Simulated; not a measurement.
Fractional charge and spin in the 6s shell of francium: the spin-up occupation runs from 0 to 1 and the spin-down occupation from 0 to 1; the fullest corner is Fr3+, [Xe] 4f14 5d10 6p(up 2, down 2) 6s(up 1, down 1). Method: scalar-relativistic Kohn-Sham, r2SCAN, spin-polarised, spherical densities, finite nucleus; meta-GGA in the generalised Kohn-Sham scheme; Fermi nuclear charge, rms radius of each element as measured or else 0.836 A^(1/3) + 0.57 fm; computed with a radial shooting solver on a logarithmic mesh with Libxc functionals. Energy (eV) above the fullest corner. The planes named below are the two flat planes that join the four corners, with an edge along up + down = one added electron.

| down \ up | 0 | 0.5 | 1 |
|---|---|---|---|
| 0 | 134.999 | 96.484 | 60.884 |
| 0.5 | 96.484 | 61.335 | 29.044 |
| 1 | 60.884 | 29.044 | 0.000 |

Corners above the fullest one (they belong to Fr4+ and the next ion): (up 1, down 0) 60.884 eV, (up 0, down 1) 60.884 eV, (up 0, down 0) 135.00 eV. With half an added electron in each spin the energy lies 0.451 eV from the planes, and with half an added electron in spin up alone -1.457 eV. The planes are only a guide here: the flat-plane condition holds for ground states with one frontier orbital, while this shell lies below other occupied shells, so the corners above the fullest one are inner-hole states and not the ground states of those ions.

Cost: 6 timed runs behind this took 0.26 to 0.27 s of wall time each (median 0.27 s), on one thread (processor not recorded).
